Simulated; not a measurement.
A CCSD(T) single point on CH$_{6}$AlAsCl$_{2}$ (`[CH3][Al-]([Cl])([Cl])[AsH3+]`).

```yaml
crystal:
  periodic: [false, false, false]
  atoms:
    - {symbol: C, position_ang: [-1.280039, -0.814385, 1.142791]}
    - {symbol: Al, position_ang: [-0.057643, -1.044904, -0.346436]}
    - {symbol: Cl, position_ang: [1.756586, -2.105548, -0.037715]}
    - {symbol: Cl, position_ang: [-0.843072, -1.183277, -2.315132]}
    - {symbol: As, position_ang: [1.036388, 1.361502, -0.621765]}
    - {symbol: H, position_ang: [-0.755387, -0.518747, 2.055525]}
    - {symbol: H, position_ang: [-2.045889, -0.064548, 0.926134]}
    - {symbol: H, position_ang: [-1.796825, -1.755417, 1.354964]}
    - {symbol: H, position_ang: [0.655403, 2.500053, 0.290759]}
    - {symbol: H, position_ang: [2.530963, 1.487327, -0.496074]}
    - {symbol: H, position_ang: [0.864914, 2.081143, -1.932551]}
basis:
  gaussian: {orbitals: def2-TZVPP}
correlation: {method: ccsd_t}
output: {orbitals: {seedname: orbitals}}
```

```sh
$ dft run in.yaml --threads 4 --pin off --events-out ev --progress --plain --max-ram 11315MiB
```

Log, shortened:

```
Functional definition: HF
1699 factors; integrals over basis functions are off by at most 1.0e-3 eV
mean field evaluation 1: about -93513.7416 eV, gradient 3.2e1 eV
mean field evaluation 2: about -93513.9298 eV, gradient 3.2e1 eV
mean field evaluation 4: about -93517.0510 eV, gradient 3.1e0 eV
mean field evaluation 8: about -93517.0990 eV, gradient 2.3e-1 eV
mean field -93517.09923186 eV, -3436.6900086042 hartree, gradient 2.6e-6 eV, S^2 0.000000; 0 other end points of the search recorded, 0 dependent functions left out
25 core orbitals not correlated: weight in the atoms' cores, before any rotation towards them, 1.000 or more for the frozen orbitals, at most 0.000 for the correlated occupied ones
reference -93517.09923186 eV, -3436.6900086042 hartree; 21, 21 occupied and 243, 243 virtual orbitals, 1699 factors
second order -25.08800338 eV of doubles, -0.00000000 eV of singles
cycle   1  -26.11281364 eV  change    -1.0e0 eV  update   9.9e-2
cycle   2  -26.76272428 eV  change   -6.5e-1 eV  update   2.8e-2
cycle   3  -26.83349439 eV  change   -7.1e-2 eV  update   1.2e-2
cycle   4  -26.82357524 eV  change    9.9e-3 eV  update   3.1e-3
cycle   5  -26.82304725 eV  change    5.3e-4 eV  update   1.1e-3
cycle   6  -26.82272926 eV  change    3.2e-4 eV  update   3.5e-4
cycle   7  -26.82263577 eV  change    9.3e-5 eV  update   1.2e-4
cycle   8  -26.82268056 eV  change   -4.5e-5 eV  update   4.2e-5
perturbative correction -1.03828845 eV, -0.0381563968 hartree
Total energy: -93544.96020086 eV, -3437.7138803304 hartree
```

It took 7.2 min on 4 threads of an Arm Neoverse V2 on a shared host, with 8.3 GiB of host memory at the peak.

The correlation energy is -27.861 eV, 3.7 % of it from (T); the T1 diagnostic reads 0.0095.
